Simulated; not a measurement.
A set of 12 reactions (ligand exchange), with CCSD(T)/CBS values in kJ/mol:

```json
{"reaction": "`CO[SiH](O)[SiH3]` + HCl → `CO[SiH]([SiH3])Cl` + H₂O", "ΔE": "-8.0"}
{"reaction": "`SB(S)Br` + HCl → `SB(Cl)Br` + H₂S", "ΔE": "-7.9"}
{"reaction": "`[SeH][SiH2][TeH]` + NH₃ → `N[SiH2][TeH]` + H₂Se", "ΔE": "14.6"}
{"reaction": "`COB(F)OC` + H₂S → `COB(S)OC` + H–F", "ΔE": "73.1"}
{"reaction": "`BO[SiH](O)[SiH3]` + `[F][Al]([F])[SH]` → `B[S][Al]([F])[F]` + `O[SiH](O)[SiH3]`", "ΔE": "40.2"}
{"reaction": "`[NH2][In]([Br])[Br]` + H₂S → `[NH2][In]([SH])[Br]` + HBr", "ΔE": "42.9"}
{"reaction": "`CN[SiH2]NC` + `BN` → `BN[SiH2]NC` + CH₃NH₂", "ΔE": "6.2"}
{"reaction": "`OC[SiH2][TeH]` + NH₃ → `N[SiH2]CO` + H₂Te", "ΔE": "11.2"}
{"reaction": "`FB1CB1Cl` + H–F → `FB1CB1F` + HCl", "ΔE": "-25.7"}
{"reaction": "`[BH2][GaH][F]` + HCl → `[F][GaH][Cl]` + BH₃", "ΔE": "-125.8"}
{"reaction": "`FCO[SiH2]BCl` + CH₃SH → `CS[SiH2]BCl` + `OCF`", "ΔE": "21.9"}
{"reaction": "`[F][Ge]([F])([Cl])[Cl]` + `N=C=O` → `O=C=[N][Ge]([F])([Cl])[Cl]` + H–F", "ΔE": "8.3"}
```

Isolated molecules relaxed with PBE0-D4/def2-TZVP; ΔE leaves out vibrations. CBS: MP2 limit from def2 TZ/QZ plus the TZ coupled-cluster correction, frozen cores. This one scheme is used for every species. Functionals use def2-TZVPP. B3LYP here is the variant with VWN-RPA as its local correlation; programs differ in this. Elements past krypton have def2 core potentials. For Br, Ga, Ge, In, Se, Te outer-core shells are correlated without core-valence functions, which leaves a few kJ/mol of doubt a bond. Scalar relativity is left out up to krypton. One conformer a species, not always the lowest. Close contacts that the SMILES don't draw, and that count in the energies: H···Al 1.92 Å in `B[S][Al]([F])[F]`.

(1) Give the mean, mean absolute and largest difference (level minus CCSD(T)/CBS, kJ/mol) for: r2SCAN-D4, PBE0-D4, B3LYP-D4, ωB97M-V, B2PLYP, r2SCAN, HF/def2-TZVPP, MP2/def2-TZVPP, SCS-MP2/def2-TZVPP, CCSD/def2-TZVPP, CCSD(T)/def2-TZVPP, HF/def2-QZVPP, MP2/CBS(def2), CCSD/CBS(def2). (An estimate is asked.)

The largest T1 diagnostic in the set is 0.018, for `N=C=O` (customary mark 0.02).

CCSD(T)/CBS is a level of theory with its own doubt, and the functionals carry their triple-zeta basis error, so these figures describe this set and don't rank the functionals.

## Answers

(1) Computed: 
| level | mean | mean absolute | largest |
| --- | --- | --- | --- |
| r2SCAN-D4 | 0.1 | 4.6 | 15.3 |
| PBE0-D4 | -0.5 | 3.3 | -10.1 |
| B3LYP-D4 | 1.5 | 5.4 | 13.5 |
| ωB97M-V | 0.1 | 5.1 | 10.3 |
| B2PLYP | 1.2 | 6.7 | 11.6 |
| r2SCAN | 0.3 | 5.0 | 17.2 |
| HF/def2-TZVPP | 3.2 | 18.3 | 37.8 |
| MP2/def2-TZVPP | -1.4 | 2.8 | -10.8 |
| SCS-MP2/def2-TZVPP | -0.1 | 4.3 | -10.9 |
| CCSD/def2-TZVPP | 0.6 | 5.4 | 10.4 |
| CCSD(T)/def2-TZVPP | -0.2 | 3.3 | -7.2 |
| HF/def2-QZVPP | 3.5 | 19.0 | 38.8 |
| MP2/CBS(def2) | -1.3 | 4.7 | 9.4 |
| CCSD/CBS(def2) | 0.8 | 2.5 | 6.2 |

Wall times of runs on species here (2 to 15 atoms): PBE0-D4/def2-TZVPP single point (40 runs), 0.15 to 10 s each on 2 to 4 threads, plus one NVIDIA H100 GPU for one of the runs; B97M-V/def2-TZVPP single point (33 runs), 0.45 to 20 s each on 2 to 4 threads; MP2/def2-QZVPP single point (27 runs), 4.3 to 41 s each on 2 to 4 threads, plus one NVIDIA H100 GPU for 3 of the runs; PBE0-D4/def2-TZVP vibrational analysis (32 runs), 0.8 s to 7.3 min each on 2 to 4 threads, plus one NVIDIA H100 GPU for one of the runs. They ran on various AMD EPYC, Arm Neoverse and Intel Xeon processors (where recorded). Some hosts and some GPUs were shared, so the times are rough. The program was a development build.
